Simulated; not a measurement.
A set of 12 reactions (ligand exchange), with CCSD(T)/CBS values in kJ/mol:

```json
{"reaction": "`F[Si]1([SeH])CO1` + HCl → `F[Si]1(Cl)CO1` + H₂Se", "ΔE": "-27.9"}
{"reaction": "`BB[SiH2]C` + `O[SiH3]` → `C[SiH2]BO[SiH3]` + BH₃", "ΔE": "-117.5"}
{"reaction": "`C[O][Sn][Cl]` + H₂S → `[SH][Sn][Cl]` + CH₃OH", "ΔE": "-22.4"}
{"reaction": "`S[SiH2]BCl` + `OCC(F)(F)F` → `FC(F)(F)COBCl` + `[SiH3]S`", "ΔE": "-151.4"}
{"reaction": "`[F][GeH]([SH])[Cl]` + CH₃OH → `C[O][GeH]([F])[Cl]` + H₂S", "ΔE": "8.4"}
{"reaction": "`[SiH3]O[SiH2][SiH3]` + `NC(N)O` → `NC(O)N[SiH3]` + `[SiH3]O[SiH3]`", "ΔE": "-51.3"}
{"reaction": "`N[SiH2]O[Si](N)(Cl)Cl` + `N[SiH](O)Cl` → `N[SiH2]O[SiH](N)Cl` + `N[Si](O)(Cl)Cl`", "ΔE": "5.1"}
{"reaction": "`[Cl][Zr]([Cl])([Cl])[Br]` + HCl → `[Cl][Zr]([Cl])([Cl])[Cl]` + HBr", "ΔE": "3.7"}
{"reaction": "`COB(F)O[SiH3]` + H₂S → `FB(S)O[SiH3]` + CH₃OH", "ΔE": "71.5"}
{"reaction": "`C[SiH](Cl)[GeH3]` + CH₃OH → `CO[SiH](Cl)[GeH3]` + CH₄", "ΔE": "-93.4"}
{"reaction": "`BB[SiH2]C` + HBr → `C[SiH2]BBr` + BH₃", "ΔE": "-81.0"}
{"reaction": "`B[SiH2]O[SiH2]F` + `N[SiH2]F` → `B[SiH2]N[SiH2]F` + `O[SiH2]F`", "ΔE": "55.8"}
```

Calculated with an electronic-structure code (gas phase, PBE0-D4/def2-TZVP geometries, no zero-point term in ΔE). CBS: MP2 limit from def2 TZ/QZ plus the TZ coupled-cluster correction, frozen cores. This one scheme is used for every species. DFT in def2-TZVPP. B3LYP here is the variant with VWN-RPA as its local correlation; programs differ in this. Elements past krypton have def2 core potentials. For Br, Ge, Se, Sn, Zr outer-core shells are correlated without core-valence functions, which leaves a few kJ/mol of doubt a bond. Scalar relativity is left out up to krypton. One conformer a species, not always the lowest.

Q: Give the mean, mean absolute and largest difference (level minus CCSD(T)/CBS, kJ/mol) for: PBE-D4, B3LYP-D4, ωB97M-V, B2PLYP, PBE, r2SCAN, PBE0, B3LYP, HF/def2-TZVPP, MP2/def2-TZVPP, SCS-MP2/def2-TZVPP, CCSD/def2-TZVPP, CCSD(T)/def2-TZVPP, HF/def2-QZVPP. (Estimate.)

A: The calculation gave: 
```json
{"level": "PBE-D4", "mean": "5.6", "mean absolute": "11.1", "largest": "23.6"}
{"level": "B3LYP-D4", "mean": "0.5", "mean absolute": "3.2", "largest": "11.9"}
{"level": "ωB97M-V", "mean": "-1.1", "mean absolute": "3.3", "largest": "8.0"}
{"level": "B2PLYP", "mean": "-1.1", "mean absolute": "3.3", "largest": "-7.7"}
{"level": "PBE", "mean": "5.9", "mean absolute": "11.0", "largest": "25.1"}
{"level": "r2SCAN", "mean": "2.0", "mean absolute": "5.5", "largest": "18.4"}
{"level": "PBE0", "mean": "3.8", "mean absolute": "8.2", "largest": "17.3"}
{"level": "B3LYP", "mean": "1.1", "mean absolute": "4.9", "largest": "14.6"}
{"level": "HF/def2-TZVPP", "mean": "-4.6", "mean absolute": "13.0", "largest": "32.8"}
{"level": "MP2/def2-TZVPP", "mean": "-3.6", "mean absolute": "4.1", "largest": "-10.2"}
{"level": "SCS-MP2/def2-TZVPP", "mean": "-4.0", "mean absolute": "5.5", "largest": "-12.8"}
{"level": "CCSD/def2-TZVPP", "mean": "-1.1", "mean absolute": "2.9", "largest": "5.7"}
{"level": "CCSD(T)/def2-TZVPP", "mean": "-1.2", "mean absolute": "1.9", "largest": "-4.6"}
{"level": "HF/def2-QZVPP", "mean": "-4.7", "mean absolute": "13.5", "largest": "34.4"}
```

The largest T1 diagnostic in the set is 0.017, for `C[O][Sn][Cl]` (customary mark 0.02).

CCSD(T)/CBS is a level of theory with its own doubt, and the functionals carry their triple-zeta basis error, so these figures describe this set and don't rank the functionals.

Wall times of runs on species here (2 to 14 atoms): PBE-D4/def2-TZVPP single point (39 runs), 0.2 to 8 s each on 2 to 4 threads, plus one NVIDIA H100 GPU for 3 of the runs; B3LYP-D4/def2-TZVPP single point (39 runs), 0.25 to 20 s each on 2 to 4 threads, plus one NVIDIA H100 GPU for 3 of the runs; CCSD(T)/def2-QZVPP single point (8 runs), 0.95 to 87 s each on 2 threads, plus one NVIDIA H100 GPU for one of the runs; wB97M-V/def2-TZVPP single point (39 runs), 0.7 to 45 s each on 2 to 4 threads, plus one NVIDIA H100 GPU for 3 of the runs; PBE0-D4/def2-TZVP relaxation (38 runs), 0.6 s to 3.9 min each on 2 to 4 threads, plus one NVIDIA H100 GPU for 5 of the runs; PBE0-D4/def2-TZVP vibrational analysis (30 runs), 1.5 s to 3.5 min each on 2 to 4 threads. They ran on various AMD EPYC, Arm Neoverse and Intel Xeon processors (where recorded). Some hosts and some GPUs were shared, and the program was a development build.
